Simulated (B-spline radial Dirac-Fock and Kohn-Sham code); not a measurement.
## Electron momentum distribution of Ra: Compton profiles

System: the Ra atom, configuration 1s2 2s2 2p6 3s2 3p6 3d10 4s2 4p6 4d10 4f14 5s2 5p6 5d10 6s2 6p6 7s1 7p1 (an excited configuration).

Input of the calculation (task.json; shells as n, l, electrons):

```json
{"items": [{
  "Z": 88,
  "q": 0,
  "cfg": [[1, 0, 2], [2, 0, 2], [2, 1, 6], [3, 0, 2], [3, 1, 6], [3, 2, 10], [4, 0, 2], [4, 1, 6], [4, 2, 10], [4, 3, 14], [5, 0, 2], [5, 1, 6], [5, 2, 10], [6, 0, 2], [6, 1, 6], [7, 0, 1], [7, 1, 1]],
  "A": 226,
  "rrms": 5.7211,
  "do": ["scatter"],
  "s": [0.0, 0.07, 0.08, 0.1, 0.12, 0.15, 0.19, 0.24, 0.29, 0.36, 0.45, 0.55, 0.68, 0.85, 1.05, 1.3, 1.61, 2.0, 2.47, 3.06, 3.79, 4.7, 5.82],
  "pz": [0, 0.1, 0.15, 0.21, 0.31, 0.45, 0.66, 0.97, 1.4, 2.1, 3.0, 4.4, 6.4, 9.3, 14.0, 20.0, 29.0, 42.0, 62.0, 90.0, 130.0],
  "hv_scatter": [1000, 2000, 5000, 10000, 17479.3, 30000, 100000, 200000]
}]}
```

Command: `python xray_run.py task.json out`

Method: the impulse approximation on Dirac-Fock orbitals of the configuration average with a finite nucleus. Computed with a radial B-spline solver. pz is in atomic units of momentum; subshell profiles are per electron, for a selection of subshells; open shells are spread over both j values by their weights.

```
  pz   J total   J 4f5/2   J 6p3/2   J 7p3/2
0.21     12.53    0.0517     0.511      1.21
0.31     11.18    0.0517     0.500     0.556
0.45     10.01    0.0517     0.465     0.113
0.66     8.968    0.0517     0.366    0.0282
0.97     7.480    0.0517     0.190    0.0209
 1.4     6.118    0.0517    0.0510   0.00488
 2.1     4.996    0.0517    0.0210   0.00111
   3     3.733    0.0514    0.0137  0.000764
 4.4     2.648    0.0492   0.00237  0.000128
 6.4     1.933    0.0406   0.00161  8.28e-05
 9.3     1.147    0.0236  0.000366  1.90e-05
  14    0.5678   0.00701  0.000162  8.29e-06
  20    0.2853   0.00131  5.07e-05  2.59e-06
  29    0.1233  0.000123  1.12e-05    < 1e-6
  42   0.04738  6.67e-06  8.24e-06    < 1e-6
  62   0.01607    < 1e-6  2.06e-06    < 1e-6
  90  0.005527    < 1e-6    < 1e-6    < 1e-6
 130  0.001763    < 1e-6    < 1e-6    < 1e-6
```

Problem. What is the peak value J(0), and which subshell contributes most to it?

Solution. J(0) = 14.31. The 6p3/2 subshell gives the largest part, 14 %.

Mean momentum ⟨p⟩ by subshell (a.u.): 1s1/2 102, 2s1/2 36.5, 2p1/2 47.5, 2p3/2 39.2, 3s1/2 18.2, 3p1/2 21.7, 3p3/2 19.2, 3d3/2 23.1, 3d5/2 22.3, 4s1/2 9.64, 4p1/2 10.9, 4p3/2 9.82, 4d3/2 11.0, 4d5/2 10.7, 4f5/2 11.5, 4f7/2 11.4, 5s1/2 4.61, 5p1/2 4.94, 5p3/2 4.46, 5d3/2 4.41, 5d5/2 4.26, 6s1/2 1.84, 6p1/2 1.85, 6p3/2 1.61, 7s1/2 0.530, 7p1/2 0.433, 7p3/2 0.395.
